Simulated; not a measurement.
`[CH3][GeH]([F])[SH]` + NH₃ → `[CH3][GeH]([NH2])[SH]` + H–F  (ligand exchange at a Ge–F bond)

Isolated molecules relaxed with PBE0-D4/def2-TZVP; ΔE leaves out vibrations. CCSD(T)/CBS is the MP2 limit (def2-TZVPP, def2-QZVPP) plus CCSD(T) − MP2 in def2-TZVPP, frozen cores. This one scheme is used for every species. Functionals use def2-TZVPP. For Ge outer-core shells are correlated without core-valence functions, which leaves a few kJ/mol of doubt a bond. Scalar relativity is left out up to krypton. One conformer a species, not always the lowest.

CCSD(T)/CBS gives +59.5 kJ/mol.

**Question.** Another level gave +72.0 kJ/mol. Which?
A. r2SCAN-D4/def2-TZVPP
B. PBE-D4/def2-TZVPP
C. MP2/def2-TZVPP
D. HF/def2-TZVPP

**Answer.** A. r2SCAN-D4 72.0, HF/def2-TZVPP 77.3, PBE-D4 66.5, MP2/def2-TZVPP 56.6 kJ/mol.

Largest T1 diagnostic among the species: 0.011.

In def2-TZVPP, CCSD(T) changes the Hartree–Fock value by −16.9 kJ/mol (the triples alone add −1.3 kJ/mol) and MP2 changes it by −20.7 kJ/mol. From PBE to PBE0 (25 % exact exchange), in def2-TZVPP and without D4, ΔE moves by −4.2 kJ/mol. The D4 term adds −6.8 kJ/mol with B3LYP and −3.8 kJ/mol with PBE0; it sums over pairs of atoms, weighted by their polarisabilities, and B3LYP, whose exchange is more repulsive, gets the larger term.

B3LYP here is the variant with VWN-RPA as its local correlation; programs differ in this.

CCSD(T)/CBS has its own doubt, a few kJ/mol and more with outer-core shells, so smaller differences from it don't rank the levels.

Wall times of runs on species here (2 to 11 atoms): PBE0-D4/def2-TZVPP single point (4 runs), 0.15 to 3.4 s each; r2SCAN-D4/def2-TZVPP single point (4 runs), 0.5 to 5.5 s each; PBE0-D4/def2-TZVP vibrational analysis (3 runs), 1.2 to 62 s each; CCSD(T)/def2-TZVPP single point (4 runs), 0.25 s to 3.2 min each. They ran on 2 to 4 threads of various AMD EPYC, Arm Neoverse and Intel Xeon processors (where recorded). Some hosts were shared, and the program was a development build.
